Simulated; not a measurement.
CH$_{6}$ClPSi (`P[SiH2]CCl`). The species carries charge 0 and has multiplicity 1.

```xyz
10

P     1.184    1.477   -1.081
Si   -0.427    0.751    0.306
C    -0.448   -1.120    0.568
Cl   -0.745   -1.964   -0.975
H     0.942    0.447   -2.027
H     2.203    0.748   -0.410
H    -1.746    1.164   -0.237
H    -0.220    1.390    1.635
H     0.500   -1.483    0.965
H    -1.243   -1.410    1.256
```

Question: What are the harmonic wavenumbers in cm⁻¹ at PBE0-D4/def2-TZVP (finite differences of forces, unscaled)? (Estimate.)

Answer: Computed: 78, 121, 160, 225, 422, 448, 574, 590, 679, 759, 788, 808, 864, 922, 1091, 1124, 1193, 1429, 2209, 2236, 2401, 2418, 3084, 3147.

Question: Is this a minimum?

Answer: Yes, all 24 modes are real.

Question: Give the ideal-gas thermochemistry at 298.15 K and 1 bar (rigid rotor, harmonic oscillator; point group C1, symmetry number 1).

Answer: Zero-point energy 166.1 kJ/mol; H(298) − E = 186.7 kJ/mol; entropy 348.8 J/(mol·K), of which translation 167.8, rotation 115.8, vibration 65.3; G(298) − E = 82.7 kJ/mol. Modes under 100 cm⁻¹ are hindered rotations or soft bends, so the harmonic entropy is rough.

Question: And at 400, 500, 600, 800 and 1000 K?

Answer: 
| T (K) | H − E (kJ/mol) | S (J/mol/K) | G − E (kJ/mol) |
| --- | --- | --- | --- |
| 400 | 198.5 | 382.8 | 45.4 |
| 500 | 212.0 | 412.7 | 5.6 |
| 600 | 226.8 | 439.7 | -37.0 |
| 800 | 259.7 | 486.9 | -129.8 |
| 1000 | 295.8 | 527.1 | -231.3 |

Question: Rotational constants (cm⁻¹)?

Answer: 0.1811, 0.05507, 0.04547.

Wall-clock times of runs on this molecule (10 atoms): PBE0-D4/def2-TZVP relaxation, 44 s; PBE0-D4/def2-TZVP vibrational analysis, 3.4 min. They ran on 2 threads of Arm Neoverse V1. The hosts were shared with other jobs. The program was a development build.
